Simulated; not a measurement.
Computed with an electronic-structure code on PBE0-D4/def2-TZVP structures; ΔE is electronic, products minus reactants. CCSD(T)/CBS is the MP2 limit (def2-TZVPP, def2-QZVPP) plus CCSD(T) − MP2 in def2-TZVPP, frozen cores. This one scheme is used for every species. DFT in def2-TZVPP. B3LYP here is the variant with VWN-RPA as its local correlation; programs differ in this. One conformer a species, not always the lowest.

Consider the ligand exchange at the Si–C bond: `N#C[Si](Cl)(Cl)Cl` + `C=CS` → `C=CS[Si](Cl)(Cl)Cl` + `C#N`.

`N#C[Si](Cl)(Cl)Cl`:

```xyz
6

N    -2.080   -1.228    0.615
C    -1.120   -0.661    0.331
Si    0.410    0.242   -0.121
Cl    1.096   -0.523   -1.854
Cl    1.750   -0.020    1.360
Cl   -0.055    2.190   -0.332
```

`C=CS`:

Cartesian coordinates in Å:
```
C 0.893 -0.694 0.153
C -0.105 0.180 0.188
S -1.176 0.482 -1.163
H 1.112 -1.289 -0.726
H 1.524 -0.835 1.021
H -0.303 0.763 1.080
H -1.944 1.394 -0.553
```

`C=CS[Si](Cl)(Cl)Cl`:

Z-matrix (Å, degrees):
```
Si
Cl 1 2.028
Cl 1 2.033 2 109.2
S 1 2.108 2 104.1 3 -121.3
Cl 1 2.032 2 109.5 3 117.6
C 4 1.760 1 105.9 2 -178.4
C 6 1.325 4 130.5 1 -4.2
H 6 1.086 4 109.2 1 175.9
H 7 1.083 6 119.2 4 179.9
H 7 1.082 6 123.9 4 -0.1
```

`C#N`:

Cartesian coordinates in Å:
```
C -0.024 -0.004 0.008
N 1.040 0.171 -0.378
H -1.016 -0.167 0.370
```

```tsv
level	ΔE (kJ/mol)
r2SCAN-D4	-31.5
B3LYP-D4	-33.5
ωB97X-V	-30.8
B3LYP	-17.1
HF/def2-QZVPP	-12.3
MP2/def2-QZVPP	-36.1
SCS-MP2/def2-QZVPP	-28.8
MP2/CBS(def2)	-39.0
```

(1) What does CCSD(T)/CBS give? (An estimate is asked.)

Largest T1 diagnostic among the species: 0.014.

Answers

(1) Computed: -33.9 kJ/mol. The listed levels differ from it by 2.4, 0.4, 3.1, 16.8, 21.6, -2.2, 5.1, -5.1 kJ/mol.

In def2-TZVPP, CCSD(T) changes the Hartree–Fock value by −14.7 kJ/mol (the triples alone add −3.3 kJ/mol) and MP2 changes it by −19.8 kJ/mol. The D4 term adds −16.4 kJ/mol with B3LYP and −9.1 kJ/mol with PBE0; it sums over pairs of atoms, weighted by their polarisabilities, and B3LYP, whose exchange is more repulsive, gets the larger term.

CCSD(T)/CBS has its own doubt, a few kJ/mol and more with outer-core shells, so smaller differences from it don't rank the levels.

Wall times of runs on species here (3 to 10 atoms): r2SCAN-D4/def2-TZVPP single point (4 runs), 0.6 to 5.5 s each on 2 to 4 threads, plus one NVIDIA H100 GPU for one of the runs; wB97X-V/def2-TZVPP single point (4 runs), 0.85 to 6.5 s each on 2 to 4 threads, plus one NVIDIA H100 GPU for one of the runs; CCSD(T)/def2-TZVPP single point (4 runs), 0.6 to 30 s each on 2 to 4 threads, plus one NVIDIA H100 GPU for one of the runs; CCSD(T)/def2-QZVPP single point (2 runs), 3.6 s to 5.6 min each on 2 to 4 threads. They ran on various AMD EPYC and Intel Xeon processors (where recorded). Some hosts and some GPUs were shared with other jobs. The program was a development build.
